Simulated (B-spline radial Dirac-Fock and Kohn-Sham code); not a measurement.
# Binding energies of Cf¹³⁺

System: californium as Cf¹³⁺, configuration 1s2 2s2 2p6 3s2 3p6 3d10 4s2 4p6 4d10 4f14 5s2 5p6 5d10 5f3 6s2 6p2; nuclear rms radius 5.8435 fm (A = 251).

These are calculated numbers from a radial B-spline solver; the model is Dirac-Fock ΔSCF + Breit + QED. No correlation. Energies are counted from the vacuum level.

All terms are in eV, carry their sign (relaxation lowers the binding energy) and add up to the binding energy; ⟨r⟩ is the mean radius of the orbital in the initial state.

| subshell | −ε (Koopmans) | relaxation | Breit | QED | binding energy | ⟨r⟩ (bohr) |
| --- | --- | --- | --- | --- | --- | --- |
| 1s | 136217.5 | -104.90 | -600.03 | -321.63 | 135191.0 | 0.012 |
| 2s | 26469.5 | -60.31 | -77.10 | -55.51 | 26276.6 | 0.051 |
| 2p1/2 | 25564.9 | -66.68 | -127.77 | -6.15 | 25364.3 | 0.041 |
| 2p3/2 | 20294.0 | -59.17 | -64.58 | -7.64 | 20162.6 | 0.052 |
| 3s | 7087.7 | -31.98 | -15.70 | -13.01 | 7027.0 | 0.133 |
| 3p1/2 | 6674.6 | -33.77 | -26.36 | -1.83 | 6612.6 | 0.125 |
| 3p3/2 | 5428.6 | -29.69 | -12.45 | -2.10 | 5384.3 | 0.145 |
| 3d3/2 | 4788.4 | -33.64 | -11.36 | 0.87 | 4744.2 | 0.124 |
| 3d5/2 | 4547.1 | -32.34 | -7.54 | 0.29 | 4507.5 | 0.130 |
| 4s | 2096.6 | -12.77 | -3.78 | -3.53 | ? | 0.288 |
| 4p1/2 | 1905.3 | -13.03 | -6.45 | -0.40 | 1885.4 | 0.286 |
| 4p3/2 | 1565.7 | -11.01 | -2.61 | -0.50 | 1551.5 | 0.322 |
| 4d3/2 | 1264.0 | -11.42 | -2.04 | 0.28 | 1250.8 | 0.317 |
| 4d5/2 | 1202.6 | -10.84 | -1.09 | 0.13 | 1190.8 | 0.328 |
| 4f5/2 | 804.6 | -11.94 | -0.18 | 0.27 | 792.8 | 0.312 |
| 4f7/2 | 788.1 | -11.63 | 0.25 | 0.21 | 776.9 | 0.317 |
| 5s | 674.6 | -3.50 | -0.93 | -0.93 | 669.2 | 0.589 |
| 5p1/2 | 593.3 | -3.38 | -1.55 | -0.07 | 588.3 | 0.607 |
| 5p3/2 | 505.2 | -2.62 | -0.55 | -0.10 | 502.0 | 0.678 |
| 5d3/2 | 381.2 | -2.28 | -0.33 | 0.09 | 378.7 | 0.731 |
| 5d5/2 | 367.3 | -2.09 | -0.13 | 0.05 | 365.2 | 0.754 |
| 5f | 231.2 | -1.30 | 0.11 | 0.06 | 230.1 | 0.906 |
| 6s | 267.1 | -0.52 | -0.26 | -0.27 | 266.0 | 1.150 |
| 6p | 223.1 | -0.34 | -0.24 | -0.02 | 222.5 | 1.338 |

Question: Which binding energy belongs in the row of 4s?

Answer: 2076.5 eV, the sum of the terms in that row (to rounding).

For the deepest level, K (1s), the Breit terms make up -0.444 % of the binding energy, QED -0.238 % and orbital relaxation -0.078 %.

Spin-orbit splittings: 2p 5201.7 eV, 3p 1228.3 eV, 3d 236.7 eV, 4p 333.8 eV, 4d 59.96 eV, 4f 15.92 eV, 5p 86.33 eV, 5d 13.52 eV.

Going to the tabulated ground configuration of the next ion removes an electron from P2,3 (6p), computed at 222.5 eV. NIST lists 247 ± 12 eV as the ionisation energy of this species (theoretical), +24.48 eV from the computed value. Where a p, d or f shell is open in either ion the computed value averages over both j values and all terms, while the table refers to the lowest levels; that difference holds spin-orbit splitting (largest in heavy or highly charged ions), term energies where several electrons share open shells, and correlation, and it can reach 10 % or more.
